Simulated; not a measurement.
**Reading a saddle point**

A first-order saddle point of Si$_{2}$H$_{5}$O$_{2}$F$_{3}$, singlet, PBE0-D4/def2-TZVP, with one imaginary mode of 873i cm⁻¹:

```xyz
12
angstrom
Si 0.0420 1.1642 0.5653
O 0.2087 -0.4708 -0.1456
Si -0.8627 -1.7046 -0.5620
F -1.5671 0.9631 0.5078
F 0.0439 2.5593 -0.2165
F 0.2007 1.2458 2.1377
H 1.2793 -0.1826 -0.2296
O 1.8010 0.9352 0.2547
H -1.5977 -2.1160 0.6495
H 0.0007 -2.7967 -1.0656
H -1.7673 -1.2148 -1.6216
H 2.2185 1.6180 -0.2741
```

Computed with an electronic-structure code (basis: def2-TZVPP and def2-QZVPP); correlated methods freeze the cores. Extrapolation: Hartree–Fock as exp(−7.88 √X), correlation as X^−2.97.

Q: Which contacts change along the imaginary mode, and what lies on either side? (Judge from chemistry; the calculation decides.)

A: The calculation gives: The step is Si₂H₃OF₃ ([F][Si]([F])([F])[O][SiH3]) + H₂O → SiHOF₃ ([OH][Si]([F])([F])[F]) + SiH₄O ([OH][SiH3]), with the molecules in contact on both sides. Shortening one way: Si1–O8, O2–H7; lengthening the same way: Si1–O2, H7–O8.
```json
{"pair": "Si1–O8", "one side (Å)": "3.00", "saddle (Å)": "1.80", "other side (Å)": "1.62"}
{"pair": "O2–H7", "one side (Å)": "3.48", "saddle (Å)": "1.11", "other side (Å)": "0.96"}
{"pair": "Si1–O2", "one side (Å)": "1.58", "saddle (Å)": "1.79", "other side (Å)": "2.91"}
{"pair": "H7–O8", "one side (Å)": "0.96", "saddle (Å)": "1.33", "other side (Å)": "2.30"}
```

Q: Which side is lower, and how far does the saddle lie above each? (To be estimated.)

A: Computed: The side with Si1–O2, H7–O8 short is lower by 7.82 kcal/mol; the saddle lies 30.10 kcal/mol above it and 22.28 kcal/mol above the other (CCSD(T) at an estimated basis limit (MP2 extrapolated from triple and quadruple zeta, plus CCSD(T) − MP2 in triple zeta); electronic energies).

The T1 diagnostic stays at or below 0.012.

Labels in which every atom is bracketed show which atoms are joined, not bond orders.

For scale, one of the runs: CCSD(T)/def2-TZVPP, 309 basis functions, launched by `dft run in.yaml --threads 4 --pin off --events-out ev --progress --plain --max-ram 46080MiB --backend cuda --devices 0, --max-vram 37GiB`. Hardware: 4 CPU threads of an AMD EPYC 7R13 and a share of one NVIDIA H100, shared host. Wall time 7 s; peak host memory 0.87 GiB.
